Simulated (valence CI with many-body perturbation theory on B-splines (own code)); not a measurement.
Results of a calculation; reference values are marked as such.
## Pa¹⁰⁺: what the settings do

Method: relativistic CI+MBPT: three valence electrons over a frozen Dirac-Fock core [Xe] 4f14 5d10, radial functions for each j: 5 s, 5 p, 5 d, 5 f, 2 g, with the one-electron correlation potential Σ1, the two-electron term Σ2, the three-electron term Σ3, Breit, model QED; selected CI, second order for the rest, scaled by the run's own slope (own B-spline code, finite nucleus).

No measured spectrum was set against this ion. As an estimate, levels hold to about 250 cm⁻¹ or 0.2 % of their energy and the worst to 1 %, as in measured heavy ions of charge 2 to 7; those with d or f electrons hold less well.

The reference run has the lowest level (6s^2 6p1/2) J=1/2 and an ionisation energy of 153.891 eV. Its largest variational space holds 4598 state functions.

Levels are named by their leading jj configuration (3d3/2^4 stands for four electrons in 3d with j = 3/2), which in mixed levels can hold well under half, so a name can repeat and another be missing. Letters in brackets count levels of one name in rising energy.

Changed runs:
A. correlating orbitals by l 2 2 3 3 2 → 4 4 0 0 0; selection threshold (hartree) 2e-08 → 2e-07
B. scale of Σ1 1 → 1.1
C. size limit of the variational space 10000 → 3000; second order for the rest on → off
D. highest l in the core sums 6 → 1 (bad on purpose)

Excitation energies of the reference run in cm⁻¹, and shifts in cm⁻¹:

| Level | Reference | A | B | C | D |
| --- | --- | --- | --- | --- | --- |
| (6s^2 6p3/2) J=3/2 | 100489 | -119 | +271 | +0.6 | -2888 |
| (5f5/2 6s^2) J=5/2 | 157411 | +1322 | +109 | +1.3 | +8598 |
| (6s 6p1/2^2) J=1/2 | 162779 | -200 | +167 | -0.2 | -3384 |
| (5f7/2 6s^2) J=7/2 | 164599 | +1301 | +193 | +1.0 | +7674 |
| (6s 6p1/2 6p3/2) J=3/2 [a] | 241620 | -746 | +414 | +0.6 | -8575 |
| (6s 6p1/2 6p3/2) J=5/2 | 255692 | -341 | +428 | +7.7 | -6854 |
| (6s 6p1/2 6p3/2) J=3/2 [b] | 274248 | +106 | +443 | +2.2 | -3184 |
| (6s 6p1/2 6p3/2) J=1/2 | 280673 | +407 | +425 | +1.0 | +2381 |
| (5f5/2 6s 6p1/2) J=5/2 [a] | 298547 | +111 | +261 | +6.6 | +2936 |
| (5f7/2 6s 6p1/2) J=7/2 [a] | 306857 | +371 | +308 | +3.8 | +2632 |
| (5f7/2 6s 6p1/2) J=7/2 [b] | 312234 | +518 | +315 | +3.9 | +3481 |
| (5f5/2 6s 6p1/2) J=3/2 | 312385 | +563 | +315 | +3.6 | +2244 |
| Ionisation energy (eV) | 153.891 | -0.093 | +0.226 | -9.8e-05 | -1.691 |

Time and hardware: 5 timed runs behind this needed 25 to 68 s of wall time each (median 65 s), on one thread of Intel Xeon Platinum 8488C (Sapphire Rapids). The hosts were shared, so the times are rough.
